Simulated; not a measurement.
Input (PBE0/def2-TZVP):

Input:
```yaml
crystal:
  periodic: [false, false, false]
  atoms:
    - {symbol: Te, position_ang: [-0.00000000, 0.00000000, -0.00000000]}
    - {symbol: H, position_ang: [1.73838604, 0.01355639, 0.01815586]}
    - {symbol: H, position_ang: [-1.73838604, -0.01355639, -0.01815586]}
    - {symbol: H, position_ang: [-0.01350383, 1.73847378, -0.00509791]}
    - {symbol: H, position_ang: [0.01350383, -1.73847378, 0.00509791]}
    - {symbol: H, position_ang: [-0.01819499, 0.00495645, 1.73843142]}
    - {symbol: H, position_ang: [0.01819499, -0.00495645, -1.73843142]}
basis:
  gaussian:
    orbitals: def2-TZVP
hamiltonian:
  xc: {name: PBE0}
relax: {f_tol: 0.003, max_steps: 100}
```

End of the output:

```
mean field: 0.21 GiB planned
mean field evaluation 16: about -7385.0981 eV, gradient 8.2e-1 eV
mean field -7385.22997520 eV, -271.4021956998 hartree, gradient 5.8e-6 eV, S^2 0.000000; 0 other end points of the search recorded, 0 dependent functions left out
the calculation of the forces begins
reference -7385.23000348 eV, -271.4021967393 hartree; 15, 15 occupied and 71, 71 virtual orbitals, 702 factors
relax step   2: F+E_penalty+E_count = -7385.22997520 eV  Δ(F+E_penalty+E_count) = -4.060e-4 eV  max|allowed force component| = 5.972e-2 eV/Å  Δτ_max = 0.0094 Å  (27 SCF iters, accepted)
these checks for a lower state are left out or cut short: starts, cluster_reference, orbital_swaps, neighbouring_geometries, increment
integrals: 0.02 GiB planned
702 factors; their error is unknown
mean field: 0.21 GiB planned
mean field -7385.23071859 eV, -271.4022230191 hartree, gradient 6.0e-6 eV, S^2 0.000000; 0 other end points of the search recorded, 0 dependent functions left out
the calculation of the forces begins
reference -7385.23074691 eV, -271.4022240596 hartree; 15, 15 occupied and 71, 71 virtual orbitals, 702 factors
relax step   3: F+E_penalty+E_count = -7385.23071859 eV  Δ(F+E_penalty+E_count) = -7.434e-4 eV  max|allowed force component| = 5.980e-4 eV/Å  Δτ_max = 0.0041 Å  (27 SCF iters, accepted)
integrals: 0.02 GiB planned
702 factors; their error is unknown
mean field: 0.21 GiB planned
mean field evaluation 32: about -7385.0997 eV, gradient 4.7e-1 eV
mean field -7385.23071859 eV, -271.4022230191 hartree, gradient 6.0e-6 eV, S^2 0.000000; 1 other end points of the search recorded, 0 dependent functions left out
the calculation of the forces begins
reference -7385.23074691 eV, -271.4022240596 hartree; 15, 15 occupied and 71, 71 virtual orbitals, 702 factors
Total energy: -7385.23074691 eV, -271.4022240596 hartree
Atom 0 at     0.000000    -0.000000     0.000000 Å, force     0.000000    -0.000000    -0.000000 eV/Å
Atom 1 at     1.733131     0.013515     0.018101 Å, force     0.000598     0.000005     0.000006 eV/Å
Atom 2 at    -1.733131    -0.013515    -0.018101 Å, force    -0.000598    -0.000005    -0.000006 eV/Å
Atom 3 at    -0.013463     1.733218    -0.005082 Å, force    -0.000005     0.000598    -0.000002 eV/Å
Atom 4 at     0.013463    -1.733218     0.005082 Å, force     0.000005    -0.000598     0.000002 eV/Å
Atom 5 at    -0.018140     0.004941     1.733176 Å, force    -0.000006     0.000002     0.000598 eV/Å
Atom 6 at     0.018140    -0.004941    -1.733176 Å, force     0.000006    -0.000002    -0.000598 eV/Å
Dipole moment:     0.000000    -0.000000     0.000000 e Å
```
